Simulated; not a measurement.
Program: an electronic-structure code.

The input (input.yaml):

```yaml
crystal:
  periodic: [false, false, false]
  atoms:
    - { symbol: B, position_ang: [-0.9631, -0.1311, -0.6245] }
    - { symbol: Cl, position_ang: [0.3643, -1.823, -0.3322] }
    - { symbol: F, position_ang: [-0.7196, 0.3537, -1.8169] }
    - { symbol: F, position_ang: [-2.1682, -0.5323, -0.294] }
    - { symbol: H, position_ang: [0.8951, 0.8537, 0.559] }
    - { symbol: O, position_ang: [-0.3706, 0.9713, 0.5887] }
    - { symbol: H, position_ang: [1.6564, -0.704, 0.0421] }
    - { symbol: F, position_ang: [1.9912, 0.3725, 0.4453] }
    - { symbol: H, position_ang: [-0.6855, 0.6393, 1.4325] }
basis:
  gaussian: { orbitals: def2-SVP }
hamiltonian:
  xc: b3lyp
neb:
  order_check: false
  images: 7
  f_tol: 0.05
  max_iterations: 8
  final_atoms:
    - { symbol: B, position_ang: [-0.9631, -0.1311, -0.6245] }
    - { symbol: Cl, position_ang: [0.3643, -1.823, -0.3322] }
    - { symbol: F, position_ang: [-0.7196, 0.3537, -1.8169] }
    - { symbol: F, position_ang: [-2.1682, -0.5323, -0.294] }
    - { symbol: H, position_ang: [0.8951, 0.8537, 0.559] }
    - { symbol: O, position_ang: [-0.3706, 0.9713, 0.5887] }
    - { symbol: H, position_ang: [1.6564, -0.704, 0.0421] }
    - { symbol: F, position_ang: [1.9912, 0.3725, 0.4453] }
    - { symbol: H, position_ang: [-0.6855, 0.6393, 1.4325] }
  initial_path: idpp
  relax_end_points: true
```

Run as:

```bash
$ dft run input.yaml --threads 2 --pin off --max-ram 3072MiB --backend cpu --events-out ev --progress --plain --runs-dir out
```

Q: What happens when this is run?

A: The input was rejected before any iteration.

```
Error: invalid value for `basis.gaussian`: such a run doesn't read neb.relax_end_points; remove what it names
```

The B3LYP/def2-SVP path search behind this (9 atoms in its input) lasted 0.02 s of wall time on 2 threads of Intel Xeon Platinum 8488C (Sapphire Rapids). The host was shared, and the program was a development build.
